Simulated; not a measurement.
## Energy profile

The step: CH₃AlCl₂ ([CH3][Al]([Cl])[Cl]) + HF → AlCl₂F ([F][Al]([Cl])[Cl]) + CH₄; bonds formed: C2–H5; dative contacts that become bonds: Al1–F6; bonds broken: Al1–C2, H5–F6 (atoms numbered as in the saddle structure below).

```json
{"atom": "Al1", "x (Å)": "-0.0898", "y (Å)": "-0.9837", "z (Å)": "0.2979"}
{"atom": "C2", "x (Å)": "-0.2812", "y (Å)": "0.9976", "z (Å)": "-0.1237"}
{"atom": "Cl3", "x (Å)": "-1.2681", "y (Å)": "-2.2747", "z (Å)": "-0.8469"}
{"atom": "Cl4", "x (Å)": "0.2598", "y (Å)": "-1.4600", "z (Å)": "2.3021"}
{"atom": "H5", "x (Å)": "1.0369", "y (Å)": "0.2240", "z (Å)": "-0.5572"}
{"atom": "F6", "x (Å)": "1.5621", "y (Å)": "-0.7015", "z (Å)": "-0.5735"}
{"atom": "H7", "x (Å)": "-0.4560", "y (Å)": "1.4571", "z (Å)": "0.8522"}
{"atom": "H8", "x (Å)": "-1.1887", "y (Å)": "1.0582", "z (Å)": "-0.7291"}
{"atom": "H9", "x (Å)": "0.4250", "y (Å)": "1.6829", "z (Å)": "-0.6218"}
```

Electronic energies by CCSD(T) at an estimated basis limit (MP2 extrapolated from triple and quadruple zeta, plus CCSD(T) − MP2 in triple zeta), on PBE0-D4/def2-TZVP structures; CH4AlCl2F, closed shell; no counterpoise correction. Computed with an electronic-structure code (basis: def2-TZVPP and def2-QZVPP); correlated methods freeze the cores. Extrapolation: Hartree–Fock as exp(−7.88 √X), correlation as X^−2.97.

(1) Give the profile in kcal/mol, counted from the separated reactants. (Judge from chemistry; the value comes from the calculation.)

T1 diagnostic: at most 0.010.

Answers

(1) By the calculation:
```tsv
point	kcal/mol
separated: CH3AlCl2 (linked as [CH3][Al]([Cl])[Cl]; Al1, C2, Cl3, Cl4, H7, H8, H9; singlet) + HF (H5, F6; singlet)	0.00
start structure	-9.41
saddle	-2.27
end structure	-44.68
separated: AlCl2F (linked as [F][Al]([Cl])[Cl]; Al1, Cl3, Cl4, F6; singlet) + CH4 (C2, H5, H7, H8, H9; singlet)	-40.62
```
The saddle lies below the separated reactants: the barrier is submerged.

For scale, one of the runs: CCSD(T)/def2-TZVPP, 244 basis functions, launched by `dft run in.yaml --threads 4 --pin off --events-out ev --progress --plain --max-ram 9574MiB`. Time: 2.4 min of wall clock on 4 CPU threads of an Arm Neoverse V1; the host was shared. Peak host memory: 4.6 GiB.
